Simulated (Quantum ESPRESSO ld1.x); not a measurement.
Np69+, configuration [Ar] 3d6. Calculated with ld1.x of Quantum ESPRESSO 7.5: Dirac Kohn-Sham, LDA (Slater exchange, Perdew-Zunger correlation), spin-unpolarised, spherical densities, point nucleus; open shells are shared between the two j in proportion to 2j + 1.

Normalised radial functions P(r) = r R(r) (large component), r in bohr:

| r | 3s1/2 |
|---|---|
| 0.0005988 | 0.4351 |
| 0.0008312 | 0.5387 |
| 0.001145 | 0.6565 |
| 0.001589 | 0.7917 |
| 0.002188 | 0.9299 |
| 0.003038 | 1.0612 |
| 0.004184 | 1.1503 |
| 0.005808 | 1.1536 |
| 0.007998 | 1.0076 |
| 0.0111 | 0.6335 |
| 0.01529 | 0.0110 |
| 0.02122 | -0.8233 |
| 0.02923 | -1.5671 |
| 0.04058 | -1.7603 |
| 0.05588 | -0.9157 |
| 0.07757 | 0.9286 |
| 0.1068 | 2.6315 |
| 0.1483 | 2.9067 |
| 0.2042 | 1.7441 |
| 0.2835 | 0.5197 |
| 0.3904 | 0.0678 |

3s1/2: eigenvalue -10223.4 eV, 2 radial nodes at r = 0.0154, 0.0667 bohr, <r> = 0.140 bohr, 90 % of the charge inside 0.206 bohr.

Timing: the run behind this needed 0.85 s of wall time on one thread (processor not recorded).
